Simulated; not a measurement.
Reactions of CH₆BBrGe (`B[CH]([GeH3])Br`).

Calculated with an electronic-structure code (gas phase, PBE0-D4/def2-TZVP geometries, no zero-point term in ΔE). CBS: MP2 limit from def2 TZ/QZ plus the TZ coupled-cluster correction, frozen cores. This one scheme is used for every species. DFT in def2-TZVPP. For Br, Ge outer-core shells are correlated without core-valence functions, which leaves a few kJ/mol of doubt a bond. Scalar relativity is left out up to krypton. One conformer a species, not always the lowest. Close contacts that the SMILES don't draw, and that count in the energies: Br···B 2.32 Å in `BCBr`.

```
                                                       reaction  CCSD(T)/CBS(def2) (eV)
    `B[CH]([GeH3])Br` + `NC(=O)S` → `O=C(S)[NH][GeH3]` + `BCBr`                   -0.41
                         `B[CH]([GeH3])Br` + H₂ → `BCBr` + GeH₄                   -0.34
              `B[CH]([GeH3])Br` + H–F → `F[CH]([GeH3])Br` + BH₃                       ?
`B[CH]([GeH3])Br` + `CO[SiH2]Cl` → `CO[SiH](Cl)[GeH3]` + `BCBr`                   -0.17
```

Q: Fill in the missing values. (Best estimate.)

A: The calculation gave: `B[CH]([GeH3])Br` + H–F → `F[CH]([GeH3])Br` + BH₃: +1.40 eV.

Largest T1 diagnostic: 0.015, for `NC(=O)S`.

Wall-clock times of runs on species here (2 to 12 atoms): PBE0-D4/def2-TZVPP single point (11 runs), 0.05 to 13 s each; PBE0-D4/def2-TZVP vibrational analysis (9 runs), 0.15 s to 3.6 min each. They ran on 2 to 4 threads of various AMD EPYC and Arm Neoverse processors (where recorded). Some hosts were shared with other jobs. The program was a development build.
